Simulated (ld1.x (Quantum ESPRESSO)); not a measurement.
## Before and after: TM semilocal potential for Rn

ld1.x (Quantum ESPRESSO) 7.5 input, shortened:

```
&input
   title='Rn', zed=86., rel=1, dft='PZ', iswitch=3,
   config='[Xe] 4f14 5d10 6s2 6p6'
 /
 &inputp
   pseudotype=1, tm=.true., lloc=1,
   nlcc=.true., rcore=0.75
 /
3
6S  1  0   2.00   0.00  1.30  1.30  0.0
5D  3  2  10.00   0.00  1.35  1.35  0.0
6P  2  1   6.00   0.00  1.65  1.65  0.0
 &test
   configts(1)='5d10 6s2 6p6'
 /
```

All-electron outer shells of the reference configuration (LDA (PZ), scalar-relativistic, ld1.x):

| shell | level (eV) | outermost node (bohr) | outermost maximum (bohr) |
| --- | --- | --- | --- |
| 5s | -201.85 | 0.42 | 0.72 |
| 5p | -127.86 | 0.45 | 0.81 |
| 5d | -46.39 | 0.48 | 0.94 |
| 6s | -22.17 | 0.90 | 1.64 |
| 6p | -7.90 | 1.04 | 2.06 |

Change: form changed from semilocal to separable (Kleinman–Bylander), still TM; local potential the s channel.

Cutoffs: the cutoffs (Ry, on a coarse ladder) from which the occupation-weighted sum of valence levels, in a spherical-Bessel basis at the reference potential, stays within 10 and 1 mRy of its value at 400 Ry; they do not see the model core or the augmentation charge, which bear on the density cutoff. Errors are all-electron minus pseudo energies relative to the spin-unpolarised reference configuration.

Q: How do hardness, ghosts and transferability respond?

A: The potential gets neither clearly harder nor softer (120 Ry and 230 Ry → 120 Ry and 230 Ry); a bound ghost appears in p, which as a rule spoils a file; of the 9 tests that both files solve, the error grows in 3 and shrinks in 6 by more than 15 % and 0.3 meV (median size 12.5 → 3.3 meV); the range in which the p phases agree widens (upper end 0.3 → at the end of the scan); the range in which the d phases agree narrows (upper end 3.2 → 1.5). In the semilocal form every listed channel keeps its own potential, so the choice of the local channel does not act on these tests. It acts once the file is put into the separable form. A semilocal file is local in each channel, so a ghost entry of none says nothing of the separable form that plane-wave codes build from it.

```csv
quantity,base,changed
"cutoff, loose",120 Ry,120 Ry
"cutoff, tight",230 Ry,230 Ry
bound ghosts,none,p
"error for 5d10 6s2 6p5, meV [ΔE 11.95 eV]",+0.1,-3.3
"error for 5d10 6s2 6p4, meV [ΔE 32.56 eV]",+13,-3.0
"error for 5d10 6s2 6p3, meV [ΔE 62.56 eV]",+42,+4.9
"error for 5d9 6s2 6p6, meV [ΔE 53.41 eV]",+172,-19
"error for 5d10 6s2 6p2, meV [ΔE 102.51 eV]",+85,+25
"error for 5d10 6s1 6p6, meV [ΔE 27.03 eV]",+13,-6.3
"error for 5d10 6s2 6p5.5, meV [ΔE 4.94 eV]",-1.2,-1.9
"error for 5d10 6s2 6p5 (spin-polarised), meV [ΔE 11.82 eV]",+0.3,-2.9
"error for 5d10 6s2 6p4 (spin-polarised), meV [ΔE 31.99 eV]",+11,-2.2
s: phases at 1.80 bohr within 0.05 rad from the reference energy up to (Ry; the scan ends near 5),-0.5,-0.5
p: phases at 1.80 bohr within 0.05 rad from the reference energy up to (Ry; the scan ends near 5),0.3,to the end of the scan
d: phases at 1.80 bohr within 0.05 rad from the reference energy up to (Ry; the scan ends near 5),3.2,1.5
```

 A true bound ghost makes a file unfit for plane-wave use even where its test errors are small: the radial tests pick states by their node count and pass the ghost by.

Of two timed runs behind this, the shorter needed 2.1 s of wall time and the longer 2.2 s, on one thread (processor not recorded).
